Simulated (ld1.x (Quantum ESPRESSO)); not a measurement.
**silicon (Si): PAW pseudisation with PBE, non-relativistic reference atom.**

| Quantity | Value |
| --- | --- |
| Element | Si (Z = 14) |
| Generator | ld1.x (Quantum ESPRESSO) 7.5 |
| Type | PAW |
| Functional | PBE |
| Relativity | non-relativistic |
| Frozen core | [Ne] |
| Valence charge | 4 |
| Reference configuration | 3s2 3p2 |
| Partial waves | 3s (bound): rcut 1.10, rcutus 1.45 bohr; 3s channel at -0.25 Ry: rcut 1.10, rcutus 1.45 bohr; 3p (bound): rcut 1.40, rcutus 1.85 bohr; 3p channel at 3.05 Ry: rcut 1.40, rcutus 1.85 bohr; 3d channel at -0.05 Ry: rcut 1.15, rcutus 1.50 bohr; 3d channel at 2.4 Ry: rcut 1.15, rcutus 1.50 bohr |
| Local potential | all-electron potential smoothed inside 1.75 bohr (lloc = -2) |
| Core correction | a·sin(br)/r model core, default radius (core density twice the valence density) |
| Augmentation charge | BG, radius 1.25 bohr |

Q: Does the generator finish with these settings?

A: No. ld1.x (Quantum ESPRESSO) 7.5 stopped with "new_paw_hamiltonian: negative rho": the spherical valence density built from the smooth waves and the augmentation charge turned negative at some radius.

Timing: the run behind this lasted 0.21 s of wall time on one thread (processor not recorded).
